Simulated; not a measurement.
cis-MoO2(S2COMe)2 (C4H6MoO4S4), relaxed as a singlet with RKS PBE-D4/def2-SVP, starting from the GFN2-xTB geometry. Force threshold 0.03 eV/Å.

In the def2 sets Mo takes a core potential; there is no spin–orbit coupling. The restricted singlet is unstable towards broken spin symmetry in Hartree–Fock (as tested in another run); at PBE-D4/def2-SVP this wasn't settled.

Start:

```xyz
19

Mo   -0.781    1.665   -0.533
O    -2.125    2.386    0.053
O    -0.204    2.144   -1.986
S    -1.079    0.033    1.634
C    -2.033   -0.826    0.566
O    -2.772   -1.799    1.022
C    -3.570   -2.550    0.119
S    -1.971   -0.446   -1.116
H    -4.104   -3.274    0.730
H    -4.272   -1.897   -0.404
H    -2.940   -3.055   -0.615
S     1.066    2.692    0.791
C     2.107    1.459    0.202
O     3.383    1.625    0.426
C     4.285    0.616   -0.005
S     1.461    0.116   -0.558
H     5.271    0.946    0.311
H     4.031   -0.343    0.454
H     4.246    0.508   -1.091
```

(1) Estimate the energy that the relaxation releases and the steps that it takes.

(2) Does the start keep its bonding?

(3) Predict the relaxed structure.

Answers

(1) 0.71 eV, in 14 steps; 48 s on 2 threads of AMD EPYC 7R13 on a shared host and a share (18 GiB) of an NVIDIA H100 80GB HBM3. No frequencies were taken in this run, so the end may be a saddle point.

(2) By distances, no bond broke or formed. The bond that changes most is Mo1–O3, from 1.64 to 1.71 Å (atoms count from 1).

(3) 
```xyz
19

Mo   -0.875    1.843   -0.557
O    -1.983    2.943    0.119
O    -0.681    2.236   -2.205
S    -1.061    0.214    1.622
C    -1.976   -0.733    0.570
O    -2.530   -1.853    1.014
C    -3.331   -2.647    0.125
S    -2.152   -0.225   -1.086
H    -3.709   -3.489    0.732
H    -4.177   -2.050   -0.275
H    -2.719   -3.027   -0.719
S     1.067    2.774    0.648
C     2.041    1.435    0.119
O     3.313    1.494    0.491
C     4.188    0.421    0.111
S     1.343    0.187   -0.775
H     5.177    0.682    0.528
H     3.827   -0.540    0.532
H     4.237    0.336   -0.993
```
Bond lengths: 4 × C–S 1.69 to 1.74 Å; 4 × C–O 1.33 to 1.44 Å; 4 × Mo–S 2.47 to 2.78 Å; 2 × Mo–O 1.70 to 1.71 Å; 6 × C–H 1.10 to 1.11 Å.
